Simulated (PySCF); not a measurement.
**MH for M along the alkaline earths**

HF with triple-zeta basis sets in PySCF, for the lowest determinant that a PBE0 search found; no spin–orbit coupling. De refers to high-spin ground-configuration atoms. A positive dipole means M(−)H(+).

| M | basis | reference | state (unpaired electrons) | Re (Å) | ωe (cm⁻¹) | De (eV) | μ (D) |
| --- | --- | --- | --- | --- | --- | --- | --- |
| Be | def2-TZVPP | UHF | doublet (σ ↑) | 1.347 | 2108 | 2.15 | -0.27 |
| Mg | x2c-TZVPPall | UHF | doublet (σ ↑) | 1.734 | 1542 | 1.15 | -1.43 |
| Ca | def2-TZVPP | UHF | doublet (σ ↑) | 2.054 | 1301 | 1.50 | -2.32 |
| Sr | def2-TZVPP | UHF | doublet (σ ↑) | 2.194 | 1193 | 1.43 | -2.83 |
| Ba | x2c-TZVPPall | UHF | doublet (σ ↑) | 2.306 | 1127 | 1.69 | -3.09 |
| Ra | cc-pVTZ-X2C/cc-pVTZ-DK | UHF | doublet (σ ↑) | 2.412 | 1082 | 1.27 | -3.97 |

The shortest bond is that of BeH (1.347 Å), the longest that of RaH (2.412 Å).

The rows differ in basis set, which adds steps of its own.

Down a group the atoms grow and get heavier, so bonds lengthen and wavenumbers fall; this series shows no clear exception.

Spin–orbit coupling is left out. Hartree–Fock leaves out correlation, which carries a large part of most bond energies and some tenths to 1 eV of ionisation energies. States were picked by a PBE0 search and need not be the measured ground states.
